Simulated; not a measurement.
1-ethyl-3-methylimidazolium salts: binding per atom (eV) at several levels, gas phase, relaxed structures. Core potentials for I, Sb in the def2 sets, no spin–orbit coupling. Binding counts from free atoms in the multiplicity of their measured ground term, without zero-point energy. A dash marks a value that wasn't run or was left out as unsound. The structures are stationary points that may keep the symmetry of their start. Correlated methods freeze inner cores and use unrestricted references for open shells.

| species | state | geometry | HF/STO-3G | PBE-D4/def2-SVP | PBE-D4/def2-TZVP | r2SCAN-D4/def2-TZVP | MP2/def2-SVP |
| --- | --- | --- | --- | --- | --- | --- | --- |
| 1-ethyl-3-methylimidazolium iodide (C6H11IN2) | singlet | PBE-D4/def2-SVP | – | 4.36 | 4.30 | 4.17 | – |
| 1-ethyl-3-methylimidazolium bromide (C6H11BrN2) | singlet | r2SCAN-D4/def2-SVP | 3.41 | 4.38 | 4.33 | 4.20 | – |
| 1-ethyl-3-methylimidazolium tetrafluoroborate (C6H11BF4N2) | singlet | PBE-D4/def2-SVP | 3.52 | 4.69 | 4.61 | 4.48 | 4.39 |
| 1-ethyl-3-methylimidazolium dicyanamide (C8H11N5) | singlet | PBE-D4/def2-SVP | 3.26 | 4.81 | 4.74 | 4.54 | 4.41 |
| 1-ethyl-3-methylimidazolium hexafluorophosphate (C6H11F6N2P) | singlet | r2SCAN-D4/def2-SVP | 2.85 | 4.45 | 4.41 | 4.29 | 4.14 |
| 1-ethyl-3-methylimidazolium trifluoroacetate (C8H11F3N2O2) | singlet | PBE0-D4/def2-SVP | 3.24 | 4.72 | 4.64 | 4.47 | 4.36 |
| 1-ethyl-3-methylimidazolium hexafluoroantimonate (C6H11F6N2Sb) | singlet | PBE-D4/def2-SVP | – | 4.33 | 4.30 | 4.16 | 4.02 |
| 1-ethyl-3-methylimidazolium mesylate (C7H14N2O3S) | singlet | PBE-D4/def2-SVP | – | 4.37 | 4.37 | 4.23 | 4.01 |
| 1-ethyl-3-methylimidazolium bistriflimide (C8H11F6N3O4S2) | singlet | r2SCAN-D4/def2-SVP | 2.17 | 4.43 | 4.43 | 4.24 | 4.01 |
| 1-ethyl-3-methylimidazolium tris(triflyl)methide (C10H11F9N2O6S3) | singlet | r2SCAN-D4/def2-SVP | 2.00 | 4.45 | 4.44 | – | 4.01 |

**Question.** Estimate the column for PBE0-D4/def2-SVP.

**Answer.** 1-ethyl-3-methylimidazolium iodide (C6H11IN2) 4.27; 1-ethyl-3-methylimidazolium bromide (C6H11BrN2) 4.29; 1-ethyl-3-methylimidazolium tetrafluoroborate (C6H11BF4N2) 4.58; 1-ethyl-3-methylimidazolium dicyanamide (C8H11N5) 4.65; 1-ethyl-3-methylimidazolium hexafluorophosphate (C6H11F6N2P) 4.32; 1-ethyl-3-methylimidazolium trifluoroacetate (C8H11F3N2O2) 4.57; 1-ethyl-3-methylimidazolium hexafluoroantimonate (C6H11F6N2Sb) 4.18; 1-ethyl-3-methylimidazolium mesylate (C7H14N2O3S) 4.24; 1-ethyl-3-methylimidazolium bistriflimide (C8H11F6N3O4S2) 4.24; 1-ethyl-3-methylimidazolium tris(triflyl)methide (C10H11F9N2O6S3) 4.23.

Timing: 111 timed runs behind this (inputs of 20 to 41 atoms) needed 0.4 s to 9.9 min of wall time each (median 13 s), on 2 to 4 threads of various AMD EPYC, Arm Neoverse and Intel Xeon processors, plus one NVIDIA H100 GPU for 22 of the runs. Of these: PBE-D4/def2-SVP single point (21 runs, 20 to 41 atoms), 2.8 to 42 s each on 2 to 4 threads, plus one NVIDIA H100 GPU for 5 of the runs; PBE0-D4/def2-SVP single point (27 runs, 20 to 41 atoms), 3.5 to 45 s each on 2 to 4 threads, plus one NVIDIA H100 GPU for 5 of the runs; PBE0-D4/def2-TZVP single point (6 runs, 20 to 27 atoms), 12 to 44 s each on 4 threads; PBE0-D4/def2-SVP relaxation (26 atoms), 9.9 min on 4 threads. This isn't a like-for-like benchmark. The hosts and some GPUs were shared with other jobs. The program was a development build.
